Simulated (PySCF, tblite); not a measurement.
Isomers of C3H9FSSi, one GFN2-xTB conformer each. Single-point energies are computed at PBE0/pcSseg-1 (PySCF, gas phase, no added dispersion term), electronic only.

```json
{"SMILES": "CS[C@@H](C)[SiH2]F", "GFN2-xTB relative energy (kcal/mol)": "20.0"}
{"SMILES": "CC(C)[Si@@H](F)S", "GFN2-xTB relative energy (kcal/mol)": "0.0"}
{"SMILES": "FC[SiH2]CCS", "GFN2-xTB relative energy (kcal/mol)": "66.8"}
```

Conformers: `[CH3:1][S:2][C@@H:3]([CH3:4])[SiH2:5][F:6]` with C1–S2–C3–C4 74°, S2–C3–Si5–F6 178°; `[CH3:1][CH:2]([CH3:3])[Si@@H:4]([F:5])[SH:6]` with C1–C2–Si4–F5 -173°, C2–Si4–S6–H -149°; `[F:1][CH2:2][SiH2:3][CH2:4][CH2:5][SH:6]` with F1–C2–Si3–C4 64°, C2–Si3–C4–C5 -61°, Si3–C4–C5–S6 178°, C4–C5–S6–H 64°.

Q: What does PBE0/pcSseg-1 give for the same structures?

A: 
| SMILES | PBE0/pcSseg-1 E (Eh) | PBE0/pcSseg-1 (kcal/mol) | GFN2-xTB (kcal/mol) | point group |
| --- | --- | --- | --- | --- |
| CC(C)[Si@@H](F)S | -906.80568 | 0.0 | 0.0 | C1 |
| CS[C@@H](C)[SiH2]F | -906.75971 | 28.8 | 20.0 | C1 |
| FC[SiH2]CCS | -906.69397 | 70.1 | 66.8 | C1 |

Both levels put the same isomer lowest; measured from each level's own lowest isomer, the values differ by up to 8.8 kcal/mol (CS[C@@H](C)[SiH2]F: 20.0 against 28.8). As drawn, the lowest has an Si–F bond, which the highest lacks.

Q: Which frontier levels, dipoles and rotational constants go with these structures?

A: 
| SMILES | HOMO (eV, PBE0/pcSseg-1) | LUMO (eV) | dipole (D) | A, B, C (MHz) |
| --- | --- | --- | --- | --- |
| CC(C)[Si@@H](F)S | -7.53 | 0.19 | 1.45 | 3016, 1606, 1124 |
| CS[C@@H](C)[SiH2]F | -6.55 | 0.01 | 1.89 | 4709, 1160, 1020 |
| FC[SiH2]CCS | -6.74 | 0.45 | 2.76 | 3872, 969.6, 817.0 |

Q: What happens when harmonic zero-point energies from GFN2-xTB frequencies are added?

A: 
| SMILES | ZPE (kcal/mol) | electronic (kcal/mol) | with ZPE (kcal/mol) |
| --- | --- | --- | --- |
| CC(C)[Si@@H](F)S | 71.0 | 0.0 | 0.0 |
| CS[C@@H](C)[SiH2]F | 69.9 | 28.8 | 27.7 |
| FC[SiH2]CCS | 68.2 | 70.1 | 67.3 |

The zero-point energies span 2.8 kcal/mol. The order is unchanged.

Wall times with 15 atoms in the input: PBE0/pcSseg-1 NMR shielding in PySCF (3 runs), 21 to 35 s each. They ran on one thread of Arm Neoverse N1 or Arm Neoverse V1. Each time covers all that its run computed. The hosts were shared with other jobs.
